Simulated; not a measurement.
Reactions of C2H3FSe, SMILES `CC(F)=[Se]`.

Computed with an electronic-structure code on PBE0-D4/def2-TZVP structures; ΔE is electronic, products minus reactants. CCSD(T)/CBS adds triple-zeta CCSD(T) − MP2 to the extrapolated MP2 energy (def2 sets, frozen cores). This one scheme is used for every species, atoms too. DFT in def2-TZVPP. Open shells (•) are unrestricted, without spin–orbit coupling. Spin–orbit coupling would lower the free atoms: a little for C, F; clearly for Se. Bonds to Ge, Se are less sure, by a few kJ/mol each and by 10 to 20 or more in all where they break to atoms, as the def2 sets lack core-valence functions. Scalar relativity is left out up to krypton. Each species was taken in one conformer, which may not be the lowest.

```json
{"reaction": "`CC(F)=[Se]` → `FC=[Se]` + `[CH2]` (triplet)", "HF/CBS(def2) (kJ/mol)": "324", "PBE-D4 (kJ/mol)": "475", "B2PLYP (kJ/mol)": "459"}
{"reaction": "`CC(F)=[Se]` → 2 C• + F• + 3 H• + Se•", "HF/CBS(def2) (kJ/mol)": "1802", "PBE-D4 (kJ/mol)": "2709", "B2PLYP (kJ/mol)": "2580"}
{"reaction": "`CC(F)=[Se]` + `C[O][GeH]([F])[SH]` → `C[O][Ge]([CH3])([F])[SH]` + `FC=[Se]`", "HF/CBS(def2) (kJ/mol)": "-10", "PBE-D4 (kJ/mol)": "-15", "B2PLYP (kJ/mol)": "-17"}
{"reaction": "`CC(F)=[Se]` → `FCC=[Se]`", "HF/CBS(def2) (kJ/mol)": "43", "PBE-D4 (kJ/mol)": "60", "B2PLYP (kJ/mol)": "53"}
{"reaction": "`CC(F)=[Se]` + `[AlH2][SiH2]Cl` → `[CH3][AlH][SiH2]Cl` + `FC=[Se]`", "HF/CBS(def2) (kJ/mol)": "-5", "PBE-D4 (kJ/mol)": "-16", "B2PLYP (kJ/mol)": "-15"}
{"reaction": "`CC(F)=[Se]` + H₂ → `CC=[Se]` + H–F", "HF/CBS(def2) (kJ/mol)": "-76", "PBE-D4 (kJ/mol)": "-47", "B2PLYP (kJ/mol)": "-61"}
{"reaction": "`CC(F)=[Se]` + HCl → `FC(Cl)=[Se]` + CH₄", "HF/CBS(def2) (kJ/mol)": "57", "PBE-D4 (kJ/mol)": "25", "B2PLYP (kJ/mol)": "35"}
{"reaction": "`CC(F)=[Se]` + H₂O → `OC(F)=[Se]` + CH₄", "HF/CBS(def2) (kJ/mol)": "-30", "PBE-D4 (kJ/mol)": "-27", "B2PLYP (kJ/mol)": "-22"}
{"reaction": "`CC(F)=[Se]` + GeH₄ → `C[C]([GeH3])=[Se]` + H–F", "HF/CBS(def2) (kJ/mol)": "-9", "PBE-D4 (kJ/mol)": "-15", "B2PLYP (kJ/mol)": "-21"}
```

Q: Give the CCSD(T)/CBS values in the same order. (Estimate.)

A: the program gave: 467, 2608, -21, 49, -16, -72, 42, -8, -42 kJ/mol.

Largest T1 diagnostic: 0.016, for `OC(F)=[Se]`.

Wall times of runs on species here (2 to 13 atoms): PBE-D4/def2-TZVPP single point (18 runs), 0.1 to 14 s each on 2 threads, plus one NVIDIA H100 GPU for one of the runs; PBE0-D4/def2-TZVPP single point (18 runs), 0.05 to 13 s each on 2 threads, plus one NVIDIA H100 GPU for one of the runs; PBE0-D4/def2-TZVP relaxation (18 runs), 0.15 s to 7.7 min each on 2 threads, plus one NVIDIA H100 GPU for 3 of the runs; PBE0-D4/def2-TZVP vibrational analysis (16 runs), 0.15 s to 5.8 min each on 2 threads, plus one NVIDIA H100 GPU for one of the runs. They ran on various AMD EPYC, Arm Neoverse and Intel Xeon processors (where recorded). Some hosts and some GPUs were shared, and the program was a development build.
